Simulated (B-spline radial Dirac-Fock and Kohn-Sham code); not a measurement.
Es⁺: scattering cross sections and density moments

System: einsteinium as Es⁺ in the configuration [Rn] 5f10 7s1 7p1 (not the ground configuration).

Input file task.json (cfg lists n, l and occupation; rrms is the nuclear radius in fm):

```json
{"items": [{
  "Z": 99,
  "q": 1,
  "cfg": [[1, 0, 2], [2, 0, 2], [2, 1, 6], [3, 0, 2], [3, 1, 6], [3, 2, 10], [4, 0, 2], [4, 1, 6], [4, 2, 10], [4, 3, 14], [5, 0, 2], [5, 1, 6], [5, 2, 10], [5, 3, 10], [6, 0, 2], [6, 1, 6], [7, 0, 1], [7, 1, 1]],
  "A": 252,
  "rrms": 5.8505,
  "do": ["scatter"],
  "s": [0.0, 0.05, 0.1, 0.15, 0.2, 0.25, 0.3, 0.35, 0.4, 0.45, 0.5, 0.6, 0.7, 0.8, 0.9, 1.0, 1.1, 1.2, 1.4, 1.6, 1.8, 2.0, 2.5, 3.0, 3.5, 4.0, 5.0, 6.0],
  "pz": [0, 0.1, 0.2, 0.3, 0.4, 0.5, 0.6, 0.8, 1.0, 1.2, 1.4, 1.6, 1.8, 2.0, 2.5, 3.0, 4.0, 5.0, 7.0, 10.0, 15.0, 20.0, 30.0, 40.0, 60.0, 100.0],
  "hv_scatter": [1000, 2000, 10000, 17479.3, 20000, 30000, 50000, 200000]
}]}
```

Run with: `python xray_run.py task.json out`

Model: Dirac-Fock orbitals of the configuration average with a finite nucleus. Program: a radial finite-basis atomic code.

```
Sum of ⟨r⟩                          : 56.33 bohr
Sum of ⟨r²⟩                         : 86.19 bohr²
Sum of ⟨1/r⟩                        : 901.95 per bohr
Langevin diamagnetic susceptibility : -68.3 × 10⁻⁶ cm³/mol
Lamb shielding (α²/3)Σ⟨1/r⟩         : 16010 ppm
```

Coherent scattering is the Thomson cross section weighted by f₀², without anomalous dispersion; incoherent scattering is Klein-Nishina weighted by S. The Lamb formula is the non-relativistic shielding expression. Electron correlation is left out.

```csv
hν (keV),coherent (b),incoherent (b),incoherent per electron (b)
1,6155,1.407,0.0144
2,5674,3.673,0.0375
10,2553,17.35,0.177
17.4793,1483,25.05,0.256
20,1271,26.93,0.275
30,754.1,32.07,0.327
50,366.9,37.27,0.380
200,36.84,36.26,0.370
```

Values without a named source are computed, but for edge energies of neutral atoms, which are taken from tables.
